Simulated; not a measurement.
All-electron atom: Pb V in [Kr] 4d10 4f14 5s1.75 5p6 5d10 6p0.25 (fractional occupations, a model configuration). Method: scalar-relativistic Kohn-Sham, SCAN, spin-polarised, spherical densities, finite nucleus; open shells are filled with parallel spins first (spin-orbit coupling, left out, can overturn this in heavy ions); meta-GGA in the generalised Kohn-Sham scheme; Fermi nuclear charge, rms radius 5.5012 fm; computed with a radial shooting solver on a logarithmic mesh with Libxc functionals.

X-ray form factor f0, the Fourier transform of the density (f0(0) = 78):

sin(theta)/lambda (1/angstrom),f0 (electrons)
0.05,77.365
0.1,75.552
0.15,72.802
0.2,69.426
0.25,65.732
0.3,61.970
0.4,54.896
0.5,48.887
0.6,43.948
0.8,36.272
1,30.243
1.25,24.267
1.5,19.972
2,15.236

Time and hardware: the run behind this needed 0.35 s (wall time) on one thread (processor not recorded).
